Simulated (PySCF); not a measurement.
I2Pb, singlet, geometry from GFN2-xTB (such geometries of metal compounds can be far from the true shape) (core potentials on I, Pb).

The PySCF input:
```python
from pyscf import gto, scf, dft

mol = gto.Mole()
mol.atom = '''
    Pb   -0.00852880   -0.00721361    0.96279553
    I     1.06067820   -1.86389256   -0.74947342
    I    -1.04748270    1.87505324   -0.74013476
'''
mol.basis = 'def2-tzvp'
mol.ecp = {'I': 'def2-tzvp', 'Pb': 'def2-tzvp'}
mol.verbose = 4
mol.build()

mf = dft.RKS(mol)
mf.xc = 'b3lyp5'
mf.grids.atom_grid = (99, 590)
mf.grids.prune = None
mf.kernel()
```

Task: Predict the Mulliken (on the basis functions themselves) charges in atom order from B3LYP5/def2-TZVP run with PySCF.

Result: Pb1 0.62, I2 -0.31, I3 -0.31

Task: Estimate the nuclear repulsion energy that B3LYP5/def2-TZVP returns for this input.

Result: 289.2880 Eh

Task: What HOMO-LUMO gap does B3LYP5/def2-TZVP give?

Result: 3.65 eV

Task: Estimate the HOMO energy that B3LYP5/def2-TZVP returns for this input.

Result: -6.92 eV

Task: Predict the total energy from B3LYP5/def2-TZVP.

Result: -788.4033 Eh
